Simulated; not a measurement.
PBE against PBE0 for [InI2]+, multiplicity 1. Each level is taken at its own relaxed geometries (where no basis is named, def2-TZVP with def2 ECPs; correlated levels with the program's default frozen cores; DFT functionals carry a dispersion term only where D3 is named).

The structure compared is the lowest at PBE0 among those that both levels reach and that pass the checks made (modes over 15 cm⁻¹, clear bonding, no singlet with degenerate open orbitals and, where defined, T1 under 0.022 for singlets or 0.03 for open shells and <S²> within 0.1 of the pure value). Its geometry at PBE:

```xyz
3

In     0.0007     0.0004     0.0003
I     -0.1676     2.0170    -1.5786
I      0.1668    -2.0173     1.5783
```
Charge +1, spin multiplicity 1.

```
quantity                                                                      PBE  PBE0    MP2
--------------------------------------------------------------------------  -----  ----  -----
formed I–I (bonds: 1 I–I, 2 I–In) (C2v) above [I][In+][I] (D∞h) (kcal/mol)    5.8   ___   10.5
mean I–In bond (Å)                                                          2.567   ___  2.515
highest mode (cm⁻¹)                                                           288   ___    320
harmonic zero-point energy (kcal/mol)                                        0.78   ___   0.87
```

Estimate the withheld PBE0 values from the levels shown.


- formed I–I (bonds: 1 I–I, 2 I–In) (C2v) above [I][In+][I] (D∞h) (kcal/mol), PBE0: 9.7
- mean I–In bond (Å), PBE0: 2.542
- highest mode (cm⁻¹), PBE0: 303
- harmonic zero-point energy (kcal/mol), PBE0: 0.82

PBE − PBE0: formed I–I (bonds: 1 I–I, 2 I–In) (C2v) above [I][In+][I] (D∞h) (kcal/mol) -3.9; mean I–In bond (Å) +0.025; highest mode (cm⁻¹) -15; harmonic zero-point energy (kcal/mol) -0.04.

Energy differences are electronic, without zero-point terms. The ab initio and DFT runs are restricted. MP2 started from a stationary point reached with PBE0/def2-TZVP with def2 ECPs. Only some starts were tried; other isomers or loose complexes may lie lower. Modes are matched by rank, not by symmetry. 

PBE0 is itself an approximate functional, so these are differences between two approximations. Differences are taken before rounding.
Bonds are judged by distance (1.2 times the sum of covalent radii, 1.32 for bridging hydrogen, 1.5 where pieces are held stiffly; atoms across a flat four-ring of two O, N, S or halogen bridges, and doubly bridged s-block atoms, are not joined).
